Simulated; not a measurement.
Consider the atomization: `C[O][Ag-][P+](C)(C)C` → Ag• + 4 C• + 12 H• + O• + P•.

Computed with an electronic-structure code on PBE0-D4/def2-TZVP structures; ΔE is electronic, products minus reactants. CCSD(T)/CBS is the MP2 limit (def2-TZVPP, def2-QZVPP) plus CCSD(T) − MP2 in def2-TZVPP, frozen cores. This one scheme is used for every species, atoms too. For atomizations the MP2-based limit and the directly extrapolated one differ by several kJ/mol either way, and by 10 to 25 for some Ge, Se and Sn compounds, so smaller differences from it don't rank the levels. DFT in def2-TZVPP. B3LYP here is the variant with VWN-RPA as its local correlation; programs differ in this. HSE06 is defined as in plane-wave codes. No spin–orbit coupling; open shells (•) take unrestricted orbitals. Spin–orbit coupling would lower the free atoms: a little for C, O. def2 core potentials past Kr. Bonds to Ag are less sure, by a few kJ/mol each and by 10 to 20 or more in all where they break to atoms, as the def2 sets lack core-valence functions. One conformer a species, not always the lowest.

`C[O][Ag-][P+](C)(C)C`:

```xyz
19

C     3.119   -2.798   -0.883
O     1.937   -2.784   -0.165
Ag    0.737   -1.202   -0.012
P    -0.728    0.544    0.242
C    -1.871    0.820   -1.146
C    -1.844    0.425    1.674
C     0.049    2.175    0.461
H     2.988   -2.600   -1.962
H     3.869   -2.070   -0.521
H     3.593   -3.791   -0.807
H    -2.472   -0.077   -1.305
H    -2.532    1.669   -0.953
H    -1.299    1.008   -2.055
H    -2.508    1.292    1.732
H    -2.444   -0.483    1.593
H    -1.255    0.361    2.590
H     0.675    2.398   -0.404
H     0.688    2.156    1.345
H    -0.703    2.959    0.575
```

Problem. What is ΔE at CCSD(T)/CBS? (Best estimate.)

Solution. The program gave: +70.59 eV.

Problem. What do these levels give: r2SCAN-D4, B97M-V, PBE0-D4, B3LYP-D4, HSE06-D4, BHLYP-D4, r2SCAN, r2SCANh, BHLYP, MP2/def2-SVP, SCS-MP2/def2-TZVPP, HF/def2-QZVPP? (An estimate is asked.)

Solution. Computed: r2SCAN-D4 70.90, B97M-V 70.69, PBE0-D4 70.66, B3LYP-D4 70.60, HSE06-D4 70.70, BHLYP-D4 68.64, r2SCAN 70.77, r2SCANh 70.33, BHLYP 68.03, MP2/def2-SVP 67.11, SCS-MP2/def2-TZVPP 69.36, HF/def2-QZVPP 51.01 eV.

Largest T1 diagnostic among the species: 0.016.

Leaving LDA and LC-ωPBE aside and taking each functional with its dispersion term where it has one, the values, not all of them listed here, spread over 3.25 eV, from BHLYP-D4 to PBE-D4. LDA lies +9.33 eV from PBE without D4, its usual overbinding. At CCSD(T), def2-SVP lies −3.83 eV from the extrapolated value and def2-TZVPP −1.83 eV: correlation converges slowly with the basis, and small sets miss more of it in the bonded molecule than in its fragments.

Wall-clock times of runs on species here (19 atoms): CCSD(T)/def2-SVP single point, 4.1 s; MP2/def2-QZVPP single point, 6 s; r2SCAN-D4/def2-TZVPP single point, 9 s; PBE-D4/def2-TZVPP single point, 9.5 s; B3LYP-D4/def2-TZVPP single point, 13 s; CCSD(T)/def2-TZVPP single point, 41 s. They ran on one NVIDIA H100 GPU, with 4 threads of AMD EPYC 7R13. The hosts and some GPUs were shared, so the times are rough. The program was a development build.
